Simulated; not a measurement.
Computed order of ionisation of meitnerium. At each step one electron was removed from each of the four highest sub-shells of the ion before, moves of one valence electron (up to charge 6) and the configuration listed by NIST were tried, and the lowest configuration was kept. Level of theory: scalar-relativistic Kohn-Sham, BLYP, spin-polarised, spherical densities, finite nucleus; Fermi nuclear charge, rms radius of each element as measured or else 0.836 A^(1/3) + 0.57 fm (a radial shooting solver on a logarithmic mesh with Libxc functionals). Open shells are filled with parallel spins first.

\begin{tabular}{lrrrrrr}
species & lowest configuration found & NIST configuration & margin to the next tried (eV) & IE (eV) & NIST IE (eV) & kind \\ \hline
Mt & [Rn] 5f14 6d7 7s2 & - & 2.555 & 9.291 & - &  \\
Mt+ & [Rn] 5f14 6d6 7s2 & - & 1.663 & 18.821 & - &  \\
Mt2+ & [Rn] 5f14 6d5 7s2 & - & 0.528 & 28.597 & - &  \\
Mt3+ & [Rn] 5f14 6d5 7s1 & - & 1.893 & 40.327 & - &  \\
Mt4+ & [Rn] 5f14 6d5 & same & 2.512 & 53.625 & 50 & theory \\
Mt5+ & [Rn] 5f14 6d4 & - & 4.171 & 66.577 & - &  \\
Mt6+ & [Rn] 5f14 6d3 & - & 5.916 & 80.062 & - &  \\
Mt7+ & [Rn] 5f14 6d2 & same & 49.507 & 94.006 & 94 & theory \\
Mt8+ & [Rn] 5f14 6d1 & same & 51.430 & 108.34 & 109 & theory \\
Mt9+ & [Rn] 5f14 & same & 53.514 & 178.79 & 187 & theory \\
Mt10+ & [Hg] 5f14 6p5 & [Rn] 5f13 lies 8.030 eV higher & 8.030 & 197.02 & 202 & theory \\
Mt11+ & [Hg] 5f14 6p4 & differs (not computed) & 10.580 & 215.50 & 236 & theory \\
Mt12+ & [Hg] 5f14 6p3 & differs (not computed) & 13.274 & 237.83 & 257 & theory \\
Mt13+ & [Hg] 5f14 6p2 & differs (not computed) & 12.496 & 257.17 & 289 & theory \\
\end{tabular}

Reference values: NIST Atomic Spectra Database (exp. = measured, semi-emp. = semi-empirical, theory = theoretical value adopted there). Open shells are spherical and high-spin; term and fine-structure splittings are not resolved. Spin-orbit splitting is averaged out at the scalar-relativistic level.

Beside tabulated values, note that scalar-relativistic runs lack spin-orbit coupling.

Timing: 15 timed runs behind this took 0.68 to 7.1 s of wall time each (median 0.73 s), on one thread (processor not recorded).
